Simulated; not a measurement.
Values are calculated unless marked as measured or tabulated.
Question: Species: Ra I. Configuration: [Xe] 4f14 5d10 6s1.75 6p6 7s2 6d0.25 (fractional occupations, a model configuration). Level of theory: scalar-relativistic Kohn-Sham, exchange-only LDA, spin-unpolarised, spherical densities, point nucleus (a radial shooting solver on a logarithmic mesh with Libxc functionals). Some entries of the table are withheld. Estimate them.

orbital  occ.  eigenvalue (hartree)  <1/r> (bohr^-1)
1s          2             -3827.939            113.7
2s          2                   (1)            26.75
2p          6             -592.7055            22.82
3s          2             -174.4763            9.887
3p          6             -143.3698            8.769
3d         10             -114.5518              (2)
4s          2             -42.76105              (3)
4p          6             -32.58665            3.814
4d         10             -21.74014            3.442
4f         14             -10.00828            3.086
5s          2              -8.90407            1.896
5p          6              -5.85663            1.636
5d         10              -2.53723            1.322
6s       1.75              -1.28232           0.7835
6p          6              -0.59903           0.6157
7s          2              -0.10371           0.2648
6d       0.25              -0.03166           0.3051

Answer: 
(1) 2s eigenvalue (hartree): -703.5035
(2) 3d <1/r> (bohr^-1): 8.179
(3) 4s <1/r> (bohr^-1): 4.297

Cost: the calculation behind this needed 0.23 s on one thread of Arm Neoverse N1. The host was shared with other jobs.
